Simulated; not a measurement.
Be(CCH)2 (C4H2Be). The state is a singlet with charge 0. Geometry r2SCAN-D4/def2-SVP.

```xyz
7

Be   -0.003    0.004   -0.002
C     1.361    0.868   -0.255
C     2.386    1.515   -0.444
H     3.286    2.083   -0.611
C    -1.365   -0.863    0.252
C    -2.385   -1.517    0.445
H    -3.280   -2.090    0.616
```

Problem. Estimate the orbital energies around the gap (eV) with HF/STO-3G, PBE-D4/def2-TZVP, r2SCAN-D4/def2-TZVP, PBE0-D4/def2-TZVP, ωB97X-V/def2-TZVP.

Solution. 
```csv
orbital,HF/STO-3G,PBE-D4/def2-TZVP,r2SCAN-D4/def2-TZVP,PBE0-D4/def2-TZVP,ωB97X-V/def2-TZVP
HOMO−9,-25.38,-18.30,-19.33,-20.86,-23.72
HOMO−8,-25.37,-18.29,-19.32,-20.85,-23.71
HOMO−7,-18.24,-13.43,-14.05,-15.31,-18.00
HOMO−6,-18.18,-13.39,-14.02,-15.27,-17.95
HOMO−5,-13.80,-10.19,-10.62,-11.88,-14.54
HOMO−4,-13.06,-9.73,-10.17,-11.40,-13.97
HOMO−3,-9.30,-7.29,-7.51,-8.48,-10.89
HOMO−2,-9.30,-7.29,-7.51,-8.48,-10.89
HOMO−1,-8.74,-7.01,-7.22,-8.18,-10.53
HOMO,-8.74,-7.01,-7.22,-8.18,-10.53
LUMO,4.91,-2.29,-2.02,-1.45,0.60
LUMO+1,4.91,-2.29,-2.02,-1.45,0.60
LUMO+2,10.85,-0.13,0.17,0.46,1.61
LUMO+3,10.85,-0.13,0.17,0.97,3.33
LUMO+4,11.36,-0.01,0.60,0.97,3.33
LUMO+5,14.21,1.21,2.27,2.01,3.80
```

Run times: 5 timed runs behind this (inputs of 7 atoms) took 0.1 to 2.5 s of wall time each (median 0.85 s), on 4 threads of Arm Neoverse V2. For example: PBE-D4/def2-TZVP single point, 0.7 s; wB97X-V/def2-TZVP single point, 2.5 s. This isn't a like-for-like benchmark. The hosts were shared with other jobs. The program was a development build.
